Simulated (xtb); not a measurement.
C$_{3}$H$_{9}$SSi, charge -1, singlet, from a rough starting geometry (a state made from the parent by changing its charge); GFN2-xTB run with xtb 6.7.1.

The xtb input:
```
$ xtb mol.xyz --gfn 2 --chrg -1 --opt vtight --json

# file mol.xyz
14

C     -0.44303632     1.63383428    -0.52363620
Si     0.14201399     0.13164562     0.59639114
C      1.59839020    -0.58013633    -0.36594113
C     -1.25330523    -1.21424306     0.41781649
S      0.52410656     0.71107721     2.53581800
H     -0.80698539     1.33066184    -1.50553674
H     -1.36566801     2.08242067    -0.06186580
H      0.30845619     2.34960246    -0.65831052
H      2.15833505    -1.24356279     0.28782594
H      1.33898089    -1.09881693    -1.22974412
H      2.26866144     0.22222591    -0.67746586
H     -1.65420511    -1.24582560    -0.61460926
H     -2.05568151    -0.97110558     1.10726136
H     -0.86215257    -2.08048469     0.54029913
```

It wrote (shortened):

```
   ID    Z sym.   atoms
    1    6 C      1, 3, 4
    2   14 Si     2
    3   16 S      5
    4    1 H      6-14

           -------------------------------------------------
          |                Calculation Setup                |
           -------------------------------------------------

           -------------------------------------------------
          |                 G F N 2 - x T B                 |
           -------------------------------------------------

          ...................................................
          :                      SETUP                      :
          :.................................................:
          :  # basis functions                  41          :
          :  # atomic orbitals                  39          :
          :  # shells                           21          :
          :  # electrons                        32          :
          :  max. iterations                   250          :
          :  Hamiltonian                  GFN2-xTB          :
          :  restarted?                      false          :
          :  GBSA solvation                  false          :
          :  PC potential                    false          :
          :  electronic temp.          300.0000000     K    :
          :  accuracy                    1.0000000          :
          :  -> integral cutoff          0.2500000E+02      :
          :  -> integral neglect         0.1000000E-07      :
          :  -> SCF convergence          0.1000000E-05 Eh   :
          :  -> wf. convergence          0.1000000E-03 e    :
          :  Broyden damping             0.4000000          :
          :  net charge                         -1          :
          :  unpaired electrons                  0          :
          ...................................................

 iter      E             dE          RMSdq      gap      omega  full diag
   1    -16.2538105 -0.162538E+02  0.472E+00    6.52       0.0  T
   2    -16.3881347 -0.134324E+00  0.554E+00    4.46       1.0  T
   3    -16.4333684 -0.452338E-01  0.396E+00    5.00       1.0  T
   4    -16.3514446  0.819238E-01  0.472E+00    4.20       1.0  T
   5    -16.4349152 -0.834706E-01  0.127E+00    5.05       1.0  T
   6    -16.4370720 -0.215680E-02  0.496E-01    5.17       1.0  T
   7    -16.4374596 -0.387604E-03  0.180E-01    5.36       1.0  T
   8    -16.4376151 -0.155415E-03  0.269E-02    5.31       1.0  T
   9    -16.4376160 -0.949884E-06  0.153E-02    5.30       1.7  T
  10    -16.4376158  0.161760E-06  0.951E-03    5.31       2.8  T
  11    -16.4376164 -0.596252E-06  0.263E-03    5.30      10.2  T
  12    -16.4376165 -0.351263E-07  0.140E-03    5.30      19.0  T
  13    -16.4376165 -0.287857E-08  0.796E-04    5.30      33.6  T
  14    -16.4376165 -0.230903E-08  0.413E-04    5.30      64.7  T

   *** convergence criteria satisfied after 14 iterations ***

         :::::::::::::::::::::::::::::::::::::::::::::::::::::
         ::                     SUMMARY                     ::
         :::::::::::::::::::::::::::::::::::::::::::::::::::::
         :: total energy             -16.202937710189 Eh    ::
         :: gradient norm              0.190184332629 Eh/a0 ::
         :: HOMO-LUMO gap              5.302646726715 eV    ::
         ::.................................................::
         :: SCC energy               -16.437579531467 Eh    ::
         :: -> isotropic ES            0.126194633288 Eh    ::
         :: -> anisotropic ES          0.010705303801 Eh    ::
         :: -> anisotropic XC          0.000470265956 Eh    ::
         :: -> dispersion             -0.010676182978 Eh    ::
         :: repulsion energy           0.234641821278 Eh    ::
         :: add. restraining           0.000000000000 Eh    ::
         :: total charge              -1.000000000000 e     ::
         :::::::::::::::::::::::::::::::::::::::::::::::::::::

      -----------------------------------------------------------
     |                   =====================                   |
     |                        A N C O P T                        |
     |                   =====================                   |
     |               Approximate Normal Coordinate               |
     |                Rational Function Optimizer                |
      -----------------------------------------------------------
      -----------------------------------------------------------
     |                   =====================                   |
     |                        A N C O P T                        |
     |                   =====================                   |
     |               Approximate Normal Coordinate               |
     |                Rational Function Optimizer                |
      -----------------------------------------------------------

          ...................................................
          :                      SETUP                      :
          :.................................................:
          :   optimization level         verytight          :
          :   max. optcycles                   280          :
          :   ANC micro-cycles                  20          :
          :   degrees of freedom                36          :
          :.................................................:
          :   RF solver                   davidson          :
          :   write xtbopt.log                true          :
          :   linear?                        false          :
          :   energy convergence         0.1000000E-06 Eh   :
          :   grad. convergence          0.2000000E-03 Eh/α :
          :   maxmium RF displ.          1.0000000          :
          :   Hlow (freq-cutoff)         0.1000000E-01      :
          :   Hmax (freq-cutoff)         5.0000000          :
          :   S6 in model hess.         20.0000000          :
          ...................................................

[...]
 * total energy  :   -16.2236789 Eh     change       -0.3148300E-05 Eh
 * total energy  :   -16.2236840 Eh     change       -0.5039084E-05 Eh
 * total energy  :   -16.2236855 Eh     change       -0.1559019E-05 Eh
 * total energy  :   -16.2236862 Eh     change       -0.6905585E-06 Eh
 * total energy  :   -16.2236867 Eh     change       -0.5021968E-06 Eh
 * total energy  :   -16.2236871 Eh     change       -0.3707033E-06 Eh
 * total energy  :   -16.2236873 Eh     change       -0.2401413E-06 Eh
 * total energy  :   -16.2236876 Eh     change       -0.2217057E-06 Eh
 * total energy  :   -16.2236878 Eh     change       -0.2103636E-06 Eh
 * total energy  :   -16.2236879 Eh     change       -0.1578365E-06 Eh
 * total energy  :   -16.2236880 Eh     change       -0.1076855E-06 Eh
 * total energy  :   -16.2236881 Eh     change       -0.8228860E-07 Eh
   *** GEOMETRY OPTIMIZATION CONVERGED AFTER 32 ITERATIONS ***
         :: total energy             -16.223688122020 Eh    ::
[...]
         :: repulsion energy           0.203307801050 Eh    ::
         :: add. restraining           0.000000000000 Eh    ::
         :: total charge              -1.000000000000 e     ::
         :::::::::::::::::::::::::::::::::::::::::::::::::::::

           -------------------------------------------------
          |                Property Printout                |
           -------------------------------------------------

    * Orbital Energies and Occupations

         #    Occupation            Energy/Eh            Energy/eV
      -------------------------------------------------------------
         1        2.0000           -0.5449249             -14.8282
       ...           ...                  ...                  ...
         4        2.0000           -0.4197062             -11.4208
         5        2.0000           -0.3777574             -10.2793
         6        2.0000           -0.3226721              -8.7804
         7        2.0000           -0.3182705              -8.6606
         8        2.0000           -0.3182276              -8.6594
         9        2.0000           -0.3121122              -8.4930
        10        2.0000           -0.3120488              -8.4913
        11        2.0000           -0.3087275              -8.4009
        12        2.0000           -0.2309129              -6.2835
        13        2.0000           -0.2309017              -6.2832
        14        2.0000           -0.2143641              -5.8331
        15        2.0000           -0.1588702              -4.3231
        16        2.0000           -0.1588642              -4.3229 (HOMO)
        17                          0.0482909               1.3141 (LUMO)
        18                          0.0483079               1.3145
        19                          0.0525336               1.4295
        20                          0.1579185               4.2972
        21                          0.1779365               4.8419
        22                          0.1781542               4.8478
        23                          0.2214375               6.0256
        24                          0.2214464               6.0259
        25                          0.2748742               7.4797
        26                          0.2749828               7.4827
        27                          0.3002079               8.1691
       ...                                ...                  ...
        39                          1.1122636              30.2662
      -------------------------------------------------------------
                  HL-Gap            0.2071551 Eh            5.6370 eV
             Fermi-level           -0.0552866 Eh           -1.5044 eV

     #   Z          covCN         q      C6AA      α(0)
     1   6 C        3.645    -0.171    24.217     7.073
     2  14 Si       3.494     0.442   102.276    19.583
     3   6 C        3.645    -0.171    24.217     7.073
     4   6 C        3.645    -0.171    24.217     7.073
     5  16 S        0.881    -0.678   170.401    22.079
     6   1 H        0.925    -0.029     3.615     2.973
     7   1 H        0.925    -0.028     3.583     2.960
     8   1 H        0.925    -0.027     3.579     2.958
     9   1 H        0.925    -0.027     3.582     2.960
    10   1 H        0.925    -0.029     3.616     2.974
    11   1 H        0.925    -0.027     3.580     2.959
    12   1 H        0.925    -0.029     3.615     2.973
    13   1 H        0.925    -0.027     3.582     2.960
    14   1 H        0.925    -0.027     3.580     2.959

 Mol. C6AA /au·bohr⁶  :       2990.823283
 Mol. C8AA /au·bohr⁸  :      98327.017559
 Mol. α(0) /au        :         89.555159

Wiberg/Mayer (AO) data.
largest (>0.10) Wiberg bond orders for each atom

 ---------------------------------------------------------------------------
     #   Z sym  total        # sym  WBO       # sym  WBO       # sym  WBO
 ---------------------------------------------------------------------------
     1   6 C    3.946 --     8 H    1.006     7 H    1.006     6 H    1.000
                             2 Si   0.807
     2  14 Si   3.986 --     5 S    1.640     4 C    0.807     1 C    0.807
                             3 C    0.807
     3   6 C    3.946 --    11 H    1.006     9 H    1.006    10 H    1.000
                             2 Si   0.807
     4   6 C    3.946 --    14 H    1.006    13 H    1.006    12 H    1.000
                             2 Si   0.807
     5  16 S    1.806 --     2 Si   1.640
     6   1 H    0.999 --     1 C    1.000
     7   1 H    0.999 --     1 C    1.006
     8   1 H    0.999 --     1 C    1.006
     9   1 H    0.999 --     3 C    1.006
    10   1 H    0.999 --     3 C    1.000
    11   1 H    0.999 --     3 C    1.006
    12   1 H    0.999 --     4 C    1.000
    13   1 H    0.999 --     4 C    1.006
    14   1 H    0.999 --     4 C    1.006
 ---------------------------------------------------------------------------

Topologies differ in total number of bonds
Writing topology from bond orders to xtbtopo.mol

molecular dipole:
                 x           y           z       tot (Debye)
 q only:       -0.544      -0.676      -2.412
   full:       -0.911      -1.119      -4.014      10.841
molecular quadrupole (traceless):
                xx          xy          yy          xz          yz          zz
 q only:        5.281      -1.027       4.862      -3.696      -4.532     -10.144
  q+dip:        9.769      -1.904       8.996      -6.846      -8.377     -18.765
   full:       10.559      -2.059       9.728      -7.405      -9.051     -20.287

optimized geometry written to: xtbopt.xyz

           -------------------------------------------------
          | TOTAL ENERGY              -16.223688122020 Eh   |
          | GRADIENT NORM               0.000033455747 Eh/α |
          | HOMO-LUMO GAP               5.636977967834 eV   |
           -------------------------------------------------

normal termination of xtb
```
